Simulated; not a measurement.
The numbers below are computed, except where a source is named.
Am51+, 44 electrons, occupied as [Kr] 4d8.

Level of theory: Dirac Kohn-Sham, PBEsol, spin-unpolarised, spherical densities, point nucleus; open shells fill j = l - 1/2 first (a radial shooting solver on a logarithmic mesh with Libxc functionals).

Energy parts (eV):
| part | energy |
|---|---|
| total | -780418.73 |
| kinetic | 988153.93 |
| electron-nucleus | -1920571.16 |
| Hartree | 162748.41 |
| exchange-correlation | -10749.91 |

Orbitals (lengths in bohr, moments of r in powers of bohr; <r^-3> diverges for s and p1/2; r(90%) holds 90 % of the orbital's charge):
orbital  occ.  eigenvalue (eV)      <r>      <r^2>  r(90%)  <r^-3>  small-component weight
1s1/2       2        -127852.3  0.01299  0.0002383  0.0242       -                1.38e-01
2s1/2       2        -26240.99  0.05371   0.003492  0.0852       -                3.27e-02
2p1/2       2        -25411.32  0.04332   0.002391  0.0736       -                3.28e-02
2p3/2       4        -20913.77  0.05397   0.003551  0.0878   39730                2.73e-02
3s1/2       2        -8543.839   0.1390    0.02227   0.205       -                1.14e-02
3p1/2       2        -8175.498   0.1304    0.01993   0.197       -                1.14e-02
3p3/2       4        -7109.626   0.1487    0.02569   0.222   10240                9.83e-03
3d3/2       4        -6547.448   0.1279    0.01914   0.198    1822                9.66e-03
3d5/2       6        -6334.492   0.1333    0.02065   0.205    1378                9.28e-03
4s1/2       2        -3811.442   0.2842    0.09118   0.404       -                4.87e-03
4p1/2       2        -3646.416   0.2797    0.08902   0.402       -                4.79e-03
4p3/2       4        -3306.479   0.3081     0.1076   0.440    3388                4.26e-03
4d3/2       4        -3056.022   0.2957     0.1003   0.432   599.3                4.09e-03
4d5/2       4        -2988.476   0.3033     0.1053   0.442   445.6                3.96e-03
4f5/2       0        -2692.049   0.2745    0.08522   0.407   122.8                3.65e-03
4f7/2       0        -2671.007   0.2778    0.08718   0.411   115.3                3.60e-03
5s1/2       0        -2134.502   0.4952     0.2744   0.688       -                2.52e-03
5p1/2       0        -2055.498   0.4962     0.2767   0.694       -                2.47e-03
5p3/2       0        -1912.962   0.5337     0.3197   0.744    1456                2.27e-03

The highest occupied level is 4d5/2 at -2988.5 eV. For comparison, the ionisation energy in NIST's Atomic Spectra Database is 3021 eV (theoretical). In exact Kohn-Sham theory the highest level is minus the ionisation energy; the functional's error, spin-orbit coupling or QED terms that a run lacks, the filling of open shells and the uncertainty of a tabulated value can all part the two. Summed over all electrons, <r^2> = 2.027 bohr^2, which gives a Langevin (diamagnetic) susceptibility term of -1.61 x 10^-6 cm^3/mol. The density falls to 0.001 e/bohr^3 at r = 0.85 bohr.

Run on one thread of a shared host, so times are rough (Arm Neoverse V2): 0.12 s of CPU time, 0.12 s wall, 15 iterations on 2476 mesh points.

Beside tabulated values, note that spin-unpolarised runs miss the spin-polarisation part of the exchange energy of open shells.
